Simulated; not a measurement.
Po II, 83 electrons, occupied as [Hg] 6p2 7s1 (not the ground configuration).

All-electron calculation, scalar-relativistic Kohn-Sham, PBEsol, spin-polarised, spherical densities, finite nucleus; open shells are filled with parallel spins first (spin-orbit coupling, left out, can overturn this in heavy ions); Fermi nuclear charge, rms radius 5.5628 fm. Program: a radial shooting solver on a logarithmic mesh with Libxc functionals.

Energy parts (eV):
total: -603522.04
kinetic: 686400.66
electron-nucleus: -1509068.89
Hartree: 229936.47
exchange-correlation: -10790.28

Orbitals (lengths in bohr, moments of r in powers of bohr; r(90%) holds 90 % of the orbital's charge):
| orbital | occ. | eigenvalue (eV) | r(90%) |
|---|---|---|---|
| 1s up | 1 | -93191.60 | 0.0285 |
| 1s down | 1 | -93191.56 | 0.0285 |
| 2s up | 1 | -16831.72 | 0.102 |
| 2s down | 1 | -16831.70 | 0.102 |
| 2p up | 3 | -14367.74 | 0.0975 |
| 2p down | 3 | -14367.71 | 0.0975 |
| 3s up | 1 | -4094.438 | 0.248 |
| 3s down | 1 | -4094.412 | 0.248 |
| 3p up | 3 | -3392.585 | 0.256 |
| 3p down | 3 | -3392.556 | 0.256 |
| 3d up | 5 | -2696.494 | 0.240 |
| 3d down | 5 | -2696.468 | 0.240 |
| 4s up | 1 | -961.3240 | 0.530 |
| 4s down | 1 | -961.2821 | 0.530 |
| 4p up | 3 | -731.2766 | 0.572 |
| 4p down | 3 | -731.2311 | 0.572 |
| 4d up | 5 | -471.1944 | 0.616 |
| 4d down | 5 | -471.1433 | 0.616 |
| 4f up | 7 | -185.6197 | 0.677 |
| 4f down | 7 | -185.5626 | 0.677 |
| 5s up | 1 | -184.1706 | 1.15 |
| 5s down | 1 | -184.0553 | 1.15 |
| 5p up | 3 | -118.5695 | 1.32 |
| 5p down | 3 | -118.4447 | 1.32 |
| 5d up | 5 | -45.6335 | 1.75 |
| 5d down | 5 | -45.3057 | 1.73 |
| 6s up | 1 | -28.8317 | 2.86 |
| 6s down | 1 | -27.3650 | 2.84 |
| 6p up | 2 | -16.3386 | 3.69 |
| 6p down | 0 | -14.5807 | 3.71 |
| 7s up | 1 | -6.9881 | 6.90 |

The highest occupied level is 7s up at -6.988 eV. The configuration is held as typed, so some empty levels lie below it. Spin moment in Bohr magnetons: 3. Summed over all electrons, <r^2> = 79.45 bohr^2, which gives a Langevin (diamagnetic) susceptibility term of -62.9 x 10^-6 cm^3/mol. The density falls to 0.001 e/bohr^3 at r = 5.01 bohr. The spin density at the nucleus is 50.45 e/bohr^3 (1s -0.67, 2s 0.34, 3s 0.27, 4s 0.04, 5s 0.56, 6s -17.50, 7s 67.41).

Timing: the calculation behind this took 0.47 s on one thread (processor not recorded).
